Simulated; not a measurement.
# Nudged elastic band run: BClFH3O

The input (input.yaml):

```yaml
crystal:
  periodic: [false, false, false]
  atoms:
    - { symbol: B, position_ang: [0.022561, 0.053742, 0.153527] }
    - { symbol: F, position_ang: [-0.133192, -0.693247, 1.279545] }
    - { symbol: Cl, position_ang: [1.62575, -0.216914, -0.704444] }
    - { symbol: H, position_ang: [-0.936984, 0.180238, -0.566808] }
    - { symbol: O, position_ang: [0.287364, 1.586854, 0.816767] }
    - { symbol: H, position_ang: [1.231143, 1.748422, 0.639155] }
    - { symbol: H, position_ang: [0.200557, 1.467104, 1.776057] }
basis:
  gaussian: { orbitals: def2-SVP }
hamiltonian:
  xc: pbe0
  dispersion: d4
neb:
  order_check: false
  images: 5
  f_tol: 0.05
  max_iterations: 60
  final_atoms:
    - { symbol: B, position_ang: [0.26068736, 0.50995263, -0.36987165] }
    - { symbol: F, position_ang: [-0.31406128, -0.21979784, 2.40455344] }
    - { symbol: Cl, position_ang: [1.67080567, -0.18767384, -1.15330993] }
    - { symbol: H, position_ang: [-0.84138695, 0.12104449, -0.63394535] }
    - { symbol: O, position_ang: [0.40978816, 1.51877232, 0.52176823] }
    - { symbol: H, position_ang: [1.33222419, 1.78190042, 0.64556875] }
    - { symbol: H, position_ang: [-0.22085815, 0.60200082, 1.9790355] }
  initial_path:
    images:
      - { positions_ang: [[0.022561, 0.053742, 0.153527], [-0.133192, -0.693247, 1.279545], [1.62575, -0.216914, -0.704444], [-0.936984, 0.180238, -0.566808], [0.287364, 1.586854, 0.816767], [1.231143, 1.748422, 0.639155], [0.200557, 1.467104, 1.776057]] }
      - { positions_ang: [[0.01232431, 0.03797845, 0.10161414], [-0.10150038, -0.4562778, 1.40885729], [1.62330237, -0.15999801, -0.77057442], [-0.9671144, 0.13086729, -0.58313417], [0.32236725, 1.58462922, 0.72241503], [1.19924824, 1.67401374, 0.83128331], [0.20857162, 1.31498612, 1.68333782]] }
      - { positions_ang: [[0.00208761, 0.0222149, 0.04970127], [-0.06980876, -0.21930861, 1.53816958], [1.62085474, -0.10308203, -0.83670484], [-0.9972448, 0.08149658, -0.59946034], [0.35737051, 1.58240443, 0.62806306], [1.16735347, 1.59960547, 1.02341161], [0.21658624, 1.16286825, 1.59061865]] }
      - { positions_ang: [[-0.00814908, 0.00645136, -0.00221159], [-0.03811715, 0.01766059, 1.66748187], [1.61840711, -0.04616604, -0.90283526], [-1.02737521, 0.03212587, -0.61578651], [0.39237376, 1.58017965, 0.5337111], [1.13545871, 1.52519721, 1.21553992], [0.22460086, 1.01075037, 1.49789947]] }
      - { positions_ang: [[0.08146306, 0.17428511, -0.12476495], [-0.13009852, -0.06149222, 1.9131724], [1.6358733, -0.09333531, -0.98632682], [-0.96537912, 0.06176541, -0.62183945], [0.39817856, 1.55971054, 0.52973014], [1.2010472, 1.61076495, 1.02554953], [0.07611452, 0.87450052, 1.65827815]] }
      - { positions_ang: [[0.17107521, 0.34211887, -0.2473183], [-0.2220799, -0.14064503, 2.15886292], [1.65333949, -0.14050458, -1.06981837], [-0.90338304, 0.09140495, -0.6278924], [0.40398336, 1.53924143, 0.52574918], [1.26663569, 1.69633268, 0.83555914], [-0.07237182, 0.73825067, 1.81865683]] }
      - { positions_ang: [[0.26068736, 0.50995263, -0.36987165], [-0.31406128, -0.21979784, 2.40455344], [1.67080567, -0.18767384, -1.15330993], [-0.84138695, 0.12104449, -0.63394535], [0.40978816, 1.51877232, 0.52176823], [1.33222419, 1.78190042, 0.64556875], [-0.22085815, 0.60200082, 1.9790355]] }
```

Launched with:

```bash
$ dft run input.yaml --threads 1 --pin off --max-ram 2048MiB --backend cpu --events-out ev --progress --plain --runs-dir out
```

Output, in part (warnings, iteration lines, the closing report on the highest movable image, with atoms numbered from 0):

```
NEB end point (image 0): max|allowed force component| = 2.036e-2 eV/Å (the criterion of neb.relax_end_points is 1.000e-2)
NEB end point (image 6): max|allowed force component| = 1.997e-2 eV/Å (the criterion of neb.relax_end_points is 1.000e-2)
NEB iter   1: max|band force component| = 6.922e0 eV/Å  barrier→ = 4.3038 eV  barrier← = 3.8734 eV  Δτ_max = 0.2000 Å  (183 SCF iters)
NEB iter   2: max|band force component| = 2.258e0 eV/Å  barrier→ = 1.7960 eV  barrier← = 1.3655 eV  Δτ_max = 0.2000 Å  (149 SCF iters)
NEB iter   3: max|band force component| = 1.289e0 eV/Å  barrier→ = 1.2020 eV  barrier← = 0.7715 eV  Δτ_max = 0.1979 Å  (145 SCF iters)
NEB iter   4: max|band force component| = 1.325e0 eV/Å  barrier→ = 1.1143 eV  barrier← = 0.6839 eV  Δτ_max = 0.1016 Å  (143 SCF iters)
NEB iter   5: max|band force component| = 7.363e-1 eV/Å  barrier→ = 0.9596 eV  barrier← = 0.5291 eV  Δτ_max = 0.1083 Å  (145 SCF iters)
NEB iter   6: max|band force component| = 8.292e-1 eV/Å  barrier→ = 0.8767 eV  barrier← = 0.4462 eV  Δτ_max = 0.0396 Å  (146 SCF iters)
NEB iter   7: max|band force component| = 6.506e-1 eV/Å  barrier→ = 0.8397 eV  barrier← = 0.4092 eV  CI = image 3  Δτ_max = 0.0539 Å  (150 SCF iters)
NEB iter   8: max|band force component| = 7.405e-1 eV/Å  barrier→ = 0.9033 eV  barrier← = 0.4729 eV  CI = image 3  Δτ_max = 0.1073 Å  (150 SCF iters)
NEB iter   9: max|band force component| = 6.625e-1 eV/Å  barrier→ = 0.9747 eV  barrier← = 0.5442 eV  CI = image 3  Δτ_max = 0.0352 Å  (146 SCF iters)
NEB iter  10: max|band force component| = 3.017e-1 eV/Å  barrier→ = 0.9590 eV  barrier← = 0.5286 eV  CI = image 3  Δτ_max = 0.0244 Å  (150 SCF iters)
NEB iter  11: max|band force component| = 2.552e-1 eV/Å  barrier→ = 0.9587 eV  barrier← = 0.5282 eV  CI = image 3  Δτ_max = 0.0055 Å  (143 SCF iters)
NEB iter  12: max|band force component| = 5.406e-2 eV/Å  barrier→ = 0.9582 eV  barrier← = 0.5278 eV  CI = image 3  Δτ_max = 0.0036 Å  (119 SCF iters)
NEB iter  13: max|band force component| = 1.767e-2 eV/Å  barrier→ = 0.9582 eV  barrier← = 0.5277 eV  CI = image 3  Δτ_max = 0.0000 Å  (236 SCF iters)
Total energy: -17995.76244816 eV, -661.3320720038 hartree
Atom 0 at     0.107744     0.326892     0.033031 Å, force    -0.015351    -0.008383     0.008447 eV/Å
Atom 1 at    -0.121016    -0.320323     1.543810 Å, force     0.003635     0.017875    -0.006053 eV/Å
Atom 2 at     1.602525    -0.346447    -0.679316 Å, force     0.004674    -0.001040    -0.000335 eV/Å
Atom 3 at    -0.928558     0.194698    -0.555484 Å, force     0.001161     0.001409    -0.003353 eV/Å
Atom 4 at     0.307498     1.622681     0.722693 Å, force     0.007719    -0.004960     0.001201 eV/Å
Atom 5 at     1.232933     1.898144     0.668296 Å, force     0.003513     0.013755    -0.003760 eV/Å
Atom 6 at     0.096072     0.750554     1.660769 Å, force    -0.005351    -0.018656     0.003854 eV/Å
Dipole moment:     0.170761     0.396686     0.280295 e Å
```

The run converged. A vibrational analysis at the climbing image gives one clearly imaginary mode, 881i cm⁻¹: a first-order saddle point. The orbitals stay closed-shell, which can raise the energy where a bond breaks towards radicals; this wasn't checked here.

Final band (atoms are numbered from 1 in the order of the input):

| image | path coordinate (Å) | energy (kcal/mol) | B1–F2 (Å) | O5–H7 (Å) | F2–H7 (Å) |
| --- | --- | --- | --- | --- | --- |
| 0 | 0.00 | 0.0 | 1.36 | 0.97 | 2.24 |
| 1 | 0.33 | 2.1 | 1.38 | 0.98 | 1.85 |
| 2 | 0.66 | 11.7 | 1.48 | 1.05 | 1.44 |
| 3 | 1.00 | 22.1 | 1.66 | 1.30 | 1.10 |
| 4 | 1.47 | 14.1 | 2.14 | 1.69 | 0.95 |
| 5 | 1.94 | 10.4 | 2.63 | 1.87 | 0.93 |
| 6 | 2.42 | 9.9 | 2.93 | 1.83 | 0.93 |

Time of the run: 3 min on 1 thread of Arm Neoverse V1, with other jobs on the host, peak memory 0.15 GiB.
